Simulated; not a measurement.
Q: Neutral moscovium, configuration [Rn] 5f14 6d10 7s2 7p3 (a chosen configuration; the ground configuration is not known). Method: Dirac Kohn-Sham, PBE, spin-unpolarised, spherical densities, finite nucleus; open shells are shared between the two j in proportion to 2j + 1; Fermi nuclear charge, rms radius 6.1 fm (estimated from 0.836 A^(1/3) + 0.57 fm); computed with a radial shooting solver on a logarithmic mesh with Libxc functionals. Some entries of the table are withheld. Estimate them.

orbital  occ.  eigenvalue (eV)  <r> (bohr)
1s1/2       2        -205892.8    0.009320
2s1/2       2        -42399.04     0.03817
2p1/2       2        -41456.94     0.02928
2p3/2       4        -28808.51     0.04324
3s1/2       2        -11435.34      0.1017
3p1/2       2        -10944.22         (1)
3p3/2       4        -7871.790         (2)
3d3/2       4        -7073.846      0.1008
3d5/2       6        -6568.006      0.1074
4s1/2       2        -3313.696      0.2183
4p1/2       2              (3)      0.2133
4p3/2       4              (4)      0.2583
4d3/2       4              (5)      0.2494
4d5/2       6              (6)      0.2611
4f5/2       6        -1142.894      0.2401
4f7/2       8        -1101.887      0.2455
5s1/2       2        -885.5367      0.4301
5p1/2       2        -772.2498      0.4353
5p3/2       4        -514.5978      0.5223
5d3/2       4        -348.1684      0.5488
5d5/2       6        -312.4178      0.5740
6s1/2       2        -174.1516      0.8651
6p1/2       2        -131.5088      0.9148
5f5/2       6        -114.3663      0.6502
5f7/2       8        -106.4313      0.6654
6p3/2       4         -74.1065       1.137
6d3/2       4              (7)       1.419
6d5/2       6              (8)       1.521
7s1/2       2         -18.0853       2.067
7p1/2       1          -8.5233       2.503
7p3/2       2          -3.3032       3.633

A: 
(1) 3p1/2 <r> (bohr): 0.09357
(2) 3p3/2 <r> (bohr): 0.1185
(3) 4p1/2 eigenvalue (eV): -3066.150
(4) 4p3/2 eigenvalue (eV): -2183.027
(5) 4d3/2 eigenvalue (eV): -1792.473
(6) 4d5/2 eigenvalue (eV): -1654.312
(7) 6d3/2 eigenvalue (eV): -24.2435
(8) 6d5/2 eigenvalue (eV): -19.3173

Run time: the calculation behind this took 0.26 s of wall time on one thread (processor not recorded).
